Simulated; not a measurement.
## Cost against result

Saddle point of CH9AlAsN, closed shell (CH₆AlN ([CH3][AlH][NH2]) + AsH₃ → CH₇AlAsN ([CH3][Al]([NH2])[AsH2]) + H₂; bonds formed: Al1–As6, H2–H5; bonds broken: Al1–H2, H5–As6), PBE0-D4/def2-TZVP structure:

Al1  (-0.291, 0.292, 0.165)
H2  (-1.707, 0.600, -0.766)
C3  (1.181, 1.436, -0.374)
N4  (-0.749, -0.157, 1.816)
H5  (-1.248, -0.289, -1.166)
As6  (-0.166, -1.805, -1.610)
H7  (1.241, 1.509, -1.463)
H8  (2.136, 1.036, -0.021)
H9  (1.078, 2.448, 0.025)
H10  (-0.104, -0.131, 2.590)
H11  (-1.588, -0.643, 2.083)
H12  (-0.862, -2.644, -0.547)
H13  (1.078, -1.651, -0.732)
(Å)

Barriers are electronic and count from the start structure reached by relaxing down the imaginary mode.

Computed with an electronic-structure code (basis: as named in each row); correlated methods freeze the cores. Filled d shells of the heavier atoms are correlated. The def2 sets are not built for correlating such inner shells, so the correlated values are less sure here. B3LYP uses VWN-RPA correlation. Extrapolation: Hartree–Fock as exp(−7.88 √X), correlation as X^−2.97.

Times are rough, for one single point on 8 threads of a shared host (AMD EPYC 7B13).

The estimate by CCSD(T) at an estimated basis limit (MP2 extrapolated from triple and quadruple zeta, plus CCSD(T) − MP2 in triple zeta) is 103.9 kJ/mol.

| method | basis | time (s) | barrier (kJ/mol) | method less estimate |
| --- | --- | --- | --- | --- |
| HF | STO-3G | under 1 | 289.4 | 185.5 |
| PBE-D4 | STO-3G | under 1 | 169.4 | 65.5 |
| SPW92 | def2-SVP | under 1 | 54.8 | -49.1 |
| B3LYP-D4 | 6-31G | under 1 | 133.9 | 30.0 |
| PBE-D4 | def2-SVP | under 1 | 75.5 | -28.3 |
| PBE0-D4 | def2-SVP | under 1 | 87.9 | -16.0 |
| SPW92 | def2-TZVPP | under 1 | 53.3 | -50.5 |
| PBE-D4 | def2-TZVPP | 1 | 72.6 | -31.3 |
| BLYP-D4 | def2-TZVPP | 1 | 91.5 | -12.4 |
| PBE0-D4 | def2-TZVPP | 2 | 84.3 | -19.6 |
| B3LYP-D4 | def2-TZVPP | 2 | 99.7 | -4.2 |
| BHLYP-D4 | def2-TZVPP | 2 | 116.2 | 12.4 |
| CAM-B3LYP-D4 | def2-TZVPP | 2 | 110.4 | 6.5 |
| r2SCAN-D4 | def2-TZVPP | 2 | 78.6 | -25.3 |
| wB97M-V | def2-SVP | 2 | 109.2 | 5.4 |
| r2SCAN0-D4 | def2-TZVPP | 3 | 88.3 | -15.6 |
| B2PLYP | def2-TZVPP | 3 | 106.7 | 2.8 |
| PBE-QIDH | def2-TZVPP | 4 | 97.6 | -6.3 |
| RPA on PBE | def2-TZVPP | 4 | 113.1 | 9.2 |
| CCSD(T) | def2-SVP | 4 | 125.9 | 22.1 |
| wB97X-V | def2-TZVPP | 4 | 112.1 | 8.2 |
| B97M-V | def2-TZVPP | 4 | 102.7 | -1.2 |
| wB97M-V | def2-TZVPP | 5 | 108.6 | 4.7 |
| MP2 | def2-QZVPP | 15 | 100.1 | -3.8 |
| CCSD(T) | def2-TZVPP | 100 | 110.2 | 6.3 |

All methods are single points on the PBE0-D4 structures.

No T1 diagnostic of these runs exceeds 0.012.

Labels in which every atom is bracketed show which atoms are joined, not bond orders.
